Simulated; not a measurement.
`C[SiH](Cl)[SeH]` and `C[SiH](F)[SeH]` differ in one element.

PBE0-D4/def2-TZVP geometries, multiplicity 1. Each molecule was computed in one conformer, which needn't be the lowest.

Scalar relativity is left out up to krypton. Spin–orbit coupling is left out; it splits and shifts lone-pair levels of the heavy atoms by tenths of an eV.

```json
{"property": "HOMO–LUMO gap (B3LYP/def2-TZVPP) / eV", "`C[SiH](Cl)[SeH]`": "6.65"}
{"property": "HOMO energy (PBE0/def2-TZVPP) / eV", "`C[SiH](Cl)[SeH]`": "-7.25"}
{"property": "HOMO energy (PBE/def2-TZVPP) / eV", "`C[SiH](Cl)[SeH]`": "-6.10"}
{"property": "HOMO–LUMO gap (PBE/def2-TZVPP) / eV", "`C[SiH](Cl)[SeH]`": "5.11"}
{"property": "LUMO energy (PBE0/def2-TZVPP) / eV", "`C[SiH](Cl)[SeH]`": "-0.09"}
{"property": "ideal-gas entropy at 298 K and 1 bar (rigid rotor, harmonic PBE0-D4/def2-TZVP) / J/(mol·K)", "`C[SiH](Cl)[SeH]`": "356"}
```

Task: What does the change do to each property? (Best estimate.)

Result: The calculation gave: 
| property | `C[SiH](F)[SeH]` | shift |
| --- | --- | --- |
| HOMO–LUMO gap (B3LYP/def2-TZVPP) / eV | 6.80 | 0.15 |
| HOMO energy (PBE0/def2-TZVPP) / eV | -7.31 | -0.06 |
| HOMO energy (PBE/def2-TZVPP) / eV | -6.14 | -0.04 |
| HOMO–LUMO gap (PBE/def2-TZVPP) / eV | 5.28 | 0.17 |
| LUMO energy (PBE0/def2-TZVPP) / eV | 0.03 | 0.12 |
| ideal-gas entropy at 298 K and 1 bar (rigid rotor, harmonic PBE0-D4/def2-TZVP) / J/(mol·K) | 344 | -12 |

With PBE0 the HOMO falls by 0.06 eV and the LUMO rises by 0.12 eV, so the gap widens by about 0.18 eV. PBE moves the HOMO by -0.04 eV and ωB97M-V by -0.06 eV.

Positive LUMOs are unbound, so they and the gaps depend on the basis.

B3LYP here is the variant with VWN-RPA as its local correlation; programs differ in this.

Wall-clock times of runs on species here (9 atoms): PBE0-D4/def2-TZVPP single point (2 runs), 2.1 to 3.8 s each; B97M-V/def2-TZVPP single point (2 runs), 3.4 to 8 s each; wB97M-V/def2-TZVPP single point (2 runs), 6.5 to 11 s each; PBE0-D4/def2-TZVP relaxation (2 runs), 17 to 21 s each; PBE0-D4/def2-TZVP vibrational analysis (2 runs), 85 s to 1.9 min each. They ran on 4 threads of Arm Neoverse V2 or Intel Xeon Platinum 8581C. The hosts were shared, so the times are rough. The program was a development build.
